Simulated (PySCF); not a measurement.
Isomers of C5H9ClSi2, from PBE0-D3(BJ)/def2-SVP geometry optimisation, gas phase in PySCF 2.14.0. One conformer each, no zero-point energy, no frequencies.

Question: Which is lowest in electronic energy at this level?
A. `[SiH3:1][CH2:2][Si:3]1([Cl:4])[CH:5]=[CH:6][CH:7]=[CH:8]1` with Si1–C2–Si3–Cl4 -65°: A = 1657, B = 871.7, C = 705.7 MHz, dipole 2.25 D
B. `[CH3:1][C:2]#[C:3][SiH2:4]/[C:5]([Cl:6])=[CH:7]/[SiH3:8]` with C3–Si4–C5–Cl6 -179°: A = 1631, B = 573.0, C = 429.5 MHz, dipole 3.13 D
C. `[CH:1]#[C:2][C@@H:3]1[SiH2:4][CH2:5][Si@@H:6]1[CH2:7][Cl:8]` with C5–Si6–C7–Cl8 65°, C2–C3–Si4–C5 -138°, C3–Si4–C5–Si6 16°, Si4–C5–Si6–C7 94°, C2–C3–Si6–C5 139°: A = 1647, B = 815.9, C = 623.6 MHz, dipole 1.08 D
D. `[Cl:1][CH2:2][SiH:3]1[CH:4]=[CH:5][SiH2:6][CH:7]=[CH:8]1` with Cl1–C2–Si3–C4 60°, C2–Si3–C4–C5 -102°, C4–C5–Si6–C7 -12°, C5–Si6–C7–C8 12°, C2–Si3–C8–C7 102°: A = 1617, B = 922.7, C = 870.0 MHz, dipole 1.50 D
E. `[CH:1]#[C:2][Si@:3]1([Cl:4])[CH2:5][CH2:6][CH2:7][SiH2:8]1` with C2–Si3–C5–C6 -91°, Si3–C5–C6–C7 -53°, C5–C6–C7–Si8 53°, C6–C7–Si8–Si3 -26°: A = 1408, B = 920.6, C = 783.9 MHz, dipole 2.25 D
F. `[CH3:1][C:2]#[C:3][SiH2:4]/[C:5]([Cl:6])=[CH:7]\[SiH3:8]` with C3–Si4–C5–Cl6 179°: A = 1737, B = 665.7, C = 488.4 MHz, dipole 2.77 D

Answer: A. That is `[SiH3]C[Si]1(Cl)C=CC=C1`, 17.1 kcal/mol below the next.

```tsv
SMILES	mapped SMILES	E (Eh)	relative (kcal/mol)	relative (kJ/mol)	dipole (D)
[SiH3]C[Si]1(Cl)C=CC=C1	[SiH3:1][CH2:2][Si:3]1([Cl:4])[CH:5]=[CH:6][CH:7]=[CH:8]1	-1234.08309	0.0	0.0	2.25
C#C[Si@]1(Cl)CCC[SiH2]1	[CH:1]#[C:2][Si@:3]1([Cl:4])[CH2:5][CH2:6][CH2:7][SiH2:8]1	-1234.05584	17.1	71.5	2.25
ClC[SiH]1C=C[SiH2]C=C1	[Cl:1][CH2:2][SiH:3]1[CH:4]=[CH:5][SiH2:6][CH:7]=[CH:8]1	-1234.02252	38.0	159.0	1.50
C#C[C@@H]1[SiH2]C[Si@@H]1CCl	[CH:1]#[C:2][C@@H:3]1[SiH2:4][CH2:5][Si@@H:6]1[CH2:7][Cl:8]	-1233.98958	58.7	245.5	1.08
CC#C[SiH2]/C(Cl)=C/[SiH3]	[CH3:1][C:2]#[C:3][SiH2:4]/[C:5]([Cl:6])=[CH:7]/[SiH3:8]	-1233.96888	71.7	299.9	3.13
CC#C[SiH2]/C(Cl)=C\[SiH3]	[CH3:1][C:2]#[C:3][SiH2:4]/[C:5]([Cl:6])=[CH:7]\[SiH3:8]	-1233.96547	73.8	308.8	2.77
```

As drawn, the highest has a C≡C bond, which the lowest lacks.

Run times: 6 timed runs behind this (PBE0-D3(BJ)/def2-SVP geometry optimisation; inputs of 17 atoms) needed 82 s to 5.1 min of wall time each (median 2.2 min), on one thread of Arm Neoverse N1 or Arm Neoverse V2. The hosts were shared, so the times are rough.
